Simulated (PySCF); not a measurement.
NICS in isomers of C6H9OP.

Definitions: NICS(0) = −σiso at the ring centroid; NICS(1) = −σiso and NICS(1)zz = −σzz at ±1 Å along the ring normal z. Level: GIAO PBE0/pcSseg-1 (PySCF, non-relativistic, gas phase) on the GFN2-xTB geometries, one conformer each. Atom numbers follow the mapped SMILES.

Problem. Order these rings by mean NICS(1)zz, lowest (most negative) first (ppm).
A. ring C5–C6–C7–C8 in `[CH:1]#[C:2][P@@H:3](=[O:4])[CH:5]1[CH2:6][CH2:7][CH2:8]1`
B. ring C3–C4–C5–P6–C8 in `[CH2:1]=[CH:2][C:3]1=[CH:4][CH2:5][P@H:6](=[O:7])[CH2:8]1`
C. ring C4–C5–C6–C7–C8 in `[O:1]=[C:2]=[P:3][CH:4]1[CH2:5][CH2:6][CH2:7][CH2:8]1`
D. ring C3–O4–C5–C7–P8 in `[CH3:1][CH2:2][c:3]1[o:4][c:5]([CH3:6])[cH:7][p:8]1`
E. ring P2–C4–C5–C6–C7–C8 in `[CH3:1][P:2]1(=[O:3])[CH:4]=[CH:5][CH2:6][CH:7]=[CH:8]1`
F. ring C3–C4–P5–C6–C8 in `[CH3:1][O:2][c:3]1[cH:4][pH:5][c:6]([CH3:7])[cH:8]1`

Solution. D (-23.2), F (-8.4), C (-3.8), E (-2.4), B (-1.1), A (4.0).

```json
{"SMILES": "CCc1oc(C)cp1", "ring": "5-membered ring with O and P; formal bonds all aromatic", "NICS(0)": "-10.5", "NICS(1)": "-10.2", "NICS(1)zz": "-23.2", "HOMA": "0.44", "rms pucker (Å)": "0.00", "ring atoms with four or more neighbours": "0"}
{"SMILES": "COc1c[pH]c(C)c1", "ring": "5-membered ring with P; bonds drawn aromatic by RDKit's count", "NICS(0)": "-4.8", "NICS(1)": "-5.0", "NICS(1)zz": "-8.4", "HOMA": "0.01", "rms pucker (Å)": "0.04", "ring atoms with four or more neighbours": "0"}
{"SMILES": "O=C=PC1CCCC1", "ring": "5-membered carbocycle; formal bonds all single", "NICS(0)": "-5.4", "NICS(1)": "-3.9", "NICS(1)zz": "-3.8", "HOMA": "–", "rms pucker (Å)": "0.19", "ring atoms with four or more neighbours": "5"}
{"SMILES": "CP1(=O)C=CCC=C1", "ring": "6-membered ring with P; formal bonds 2 double, 4 single", "NICS(0)": "-1.0", "NICS(1)": "-2.9", "NICS(1)zz": "-2.4", "HOMA": "–", "rms pucker (Å)": "0.16", "ring atoms with four or more neighbours": "2"}
{"SMILES": "C=CC1=CC[P@H](=O)C1", "ring": "5-membered ring with P; formal bonds 1 double, 4 single", "NICS(0)": "-3.0", "NICS(1)": "-3.7", "NICS(1)zz": "-1.1", "HOMA": "–", "rms pucker (Å)": "0.14", "ring atoms with four or more neighbours": "3"}
{"SMILES": "C#C[P@@H](=O)C1CCC1", "ring": "4-membered carbocycle; formal bonds all single", "NICS(0)": "0.9", "NICS(1)": "-0.2", "NICS(1)zz": "4.0", "HOMA": "–", "rms pucker (Å)": "0.07", "ring atoms with four or more neighbours": "4"}
```

NICS(0) gives another order. The isotropic NICS(1) gives another order. HOMA uses Krygowski's 1993 parameters; it is left out where a ring has a four-coordinate atom, a triple bond, no multiple bond or a kind of bond without parameters. NICS(1) and NICS(1)zz are means over the two faces.

Run times: 6 timed runs behind this (PBE0/pcSseg-1 NMR shielding; inputs of 17 atoms) took 26 to 80 s of wall time each (median 27 s), on one thread of Arm Neoverse V1 or Arm Neoverse V2 (where recorded). Some hosts were shared with other jobs.
